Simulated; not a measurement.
Values are calculated unless marked as measured or tabulated.
Question: Valence configurations of Pa (all share [Rn]). Level of theory: Dirac Kohn-Sham, LDA (Slater exchange, Perdew-Wang correlation), spin-unpolarised, spherical densities, point nucleus; open shells fill j = l - 1/2 first (a radial shooting solver on a logarithmic mesh with Libxc functionals). Order these by energy: 5f2 6d1 7s2; 5f1.5 6d2 7s1.5; 5f1 6d2 7s2; 5f2 6d2 7p1; 5f1.5 6d1.5 7s2; 5f2.5 6d1.5 7s1; 5f1 6d2 7s1 7p1; 5f2 6d1 7s1 7p1; 5f2 6d1.5 7s1.5; 5f2 7s2 7p1.

Answer: From the lowest, in eV above it: 5f2 6d1 7s2 0.000; 5f1.5 6d1.5 7s2 0.154; 5f2 6d1.5 7s1.5 0.810; 5f1 6d2 7s2 0.813; 5f1.5 6d2 7s1.5 0.867; 5f2 7s2 7p1 1.381; 5f2.5 6d1.5 7s1 2.118; 5f2 6d1 7s1 7p1 2.660; 5f1 6d2 7s1 7p1 3.668; 5f2 6d2 7p1 4.172. NIST lists [Rn] 5f2 6d1 7s2 as the ground configuration; this level of theory agrees among the configurations tried. The energies are those of spherical spin-averaged densities, not of single terms.

Timing: 10 timed runs behind this took 0.23 to 0.27 s of wall time each (median 0.25 s), on one thread (processor not recorded).
